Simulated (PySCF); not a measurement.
Match the calculated data to a structure.

All candidates are C4H8O4Si.

| technique | computed result |
| --- | --- |
| Triplet | lowest triplet excitation (Tamm–Dancoff): 4.39 eV [TDA PBE0/def2-SVPD] |
| Rotational structure | rotational constants A, B, C: 2.903, 0.710, 0.581 GHz [GFN2-xTB] |
| Dipole | 3.55 D [PBE0/def2-SVPD] |
| Polarisability | 86.8 au [PBE0/def2-SVPD] |
| 1H NMR | chemical shifts (computed TMS as zero) by class: 4.92 (2 H), 3.98 (3 H), 2.21 (3 H) ppm [GIAO PBE0/pcSseg-1] |
| NMR, other nuclei | isotropic shieldings of nuclei other than C and H, by class: -182 (1 O), -135 (1 O), 112 (1 O), 138 (1 O), 401 (1 Si) ppm [GIAO PBE0/pcSseg-1] |
| 13C NMR | chemical shifts (computed TMS as zero) by class: 187.1 (1 C), 176.5 (1 C), 52.9 (1 C), 23.7 (1 C) ppm [GIAO PBE0/pcSseg-1] |
| UV, first state | lowest singlet excitation: 5.11 eV (243 nm, f = 0.004) [TDDFT PBE0/def2-SVPD] |

Electronic properties: PySCF, gas phase, density fitting. Levels stand in brackets. One conformer (not necessarily the lowest) at the GFN2-xTB geometry, without solvent, vibrations or thermal averaging. Each NMR value is the plain mean over a class of atoms that symmetry, rotation or inversion makes alike.

Question: Which candidate is it?
A. `CCOC(=O)C(=O)O[SiH3]`
B. `CC(=O)OC(=O)C[SiH2]O`
C. `COC(=O)[SiH2]OC(C)=O`

Answer: C. It is `COC(=O)[SiH2]OC(C)=O`. Numbering: `[CH3:1][O:2][C:3](=[O:4])[SiH2:5][O:6][C:7]([CH3:8])=[O:9]`. Its formula, C4H8O4Si, gives 2 degrees of unsaturation: 0 rings and 2 π bonds in the structure found. 4 carbons fall into 4 classes; from least to most shielded: carbonyl carbon [C3] (187.1 ppm), carbonyl carbon [C7] (176.5 ppm), methoxy carbon [C1] (52.9 ppm), methyl carbon next to a carbonyl [C8] (23.7 ppm). Hydrogen classes from least to most shielded: 2 H on an oxygen-bound silicon, Si5 (4.92 ppm), 3 H on a methoxy carbon, C1 (3.98 ppm), 3 H on a methyl carbon next to a carbonyl, C8 (2.21 ppm). The other shieldings belong to: -182 ppm, carbonyl oxygen [O4]; -135 ppm, carbonyl oxygen [O9]; 112 ppm, oxygen singly bound to a carbonyl carbon [O2]; 138 ppm, oxygen singly bound to a carbonyl carbon [O6]; 401 ppm, oxygen-bound silicon [Si5]. S1 is mainly HOMO→LUMO (weight 0.90); the largest Löwdin shares of the orbital it empties are 0.55 on a carbonyl oxygen, 0.14 on a carbonyl carbon, 0.09 on the oxygen-bound silicon and 0.08 on an oxygen singly bound to a carbonyl carbon, of the orbital it fills 0.31 on a carbonyl carbon, 0.23 on a carbonyl oxygen, 0.14 on the oxygen-bound silicon and 0.14 on an oxygen singly bound to a carbonyl carbon. The optimised geometry has point group C1 and is an asymmetric top.

The others, at the same levels:
- `CCOC(=O)C(=O)O[SiH3]` fails: its computed 13C shifts are 164.0 (1 C), 163.1 (1 C), 65.3 (1 C), 16.0 (1 C) ppm, 1H shifts are 4.95 (3 H), 4.58 (2 H), 1.37 (3 H) ppm and rotational constant A is 4.120 GHz (against 2.903 GHz).
- `CC(=O)OC(=O)C[SiH2]O` fails: its computed 13C shifts are 175.9 (1 C), 172.0 (1 C), 29.7 (1 C), 24.2 (1 C) ppm, 1H shifts are 5.05 (2 H), 3.08 (1 H), 2.17 (3 H), 2.15 (2 H) ppm and smallest rotational constant is 0.731 GHz (against 0.581 GHz).

Each candidate is one conformer, not necessarily the lowest. The conformers computed, where there is a choice (atom-mapped SMILES and torsion angles):
- `[CH3:1][O:2][C:3](=[O:4])[SiH2:5][O:6][C:7]([CH3:8])=[O:9]`: C1–O2–C3–O4 0°, O2–C3–Si5–O6 -12°, C3–Si5–O6–C7 174°, Si5–O6–C7–C8 179°
- `[CH3:1][CH2:2][O:3][C:4](=[O:5])[C:6](=[O:7])[O:8][SiH3:9]`: C1–C2–O3–C4 -83°, C2–O3–C4–O5 -1°, O3–C4–C6–O7 7°, C4–C6–O8–Si9 -178°

The conformers of `CC(=O)OC(=O)C[SiH2]O` aren't listed.

Wall times with 17 atoms in the input: PBE0/pcSseg-1 NMR shielding (3 runs), 36 s to 2.2 min each; TDDFT PBE0/def2-SVPD, 3.1 min. They ran on one thread of Arm Neoverse N1 or Arm Neoverse V1 (where recorded). Each time covers all that its run computed. Some hosts were shared, so the times are rough.
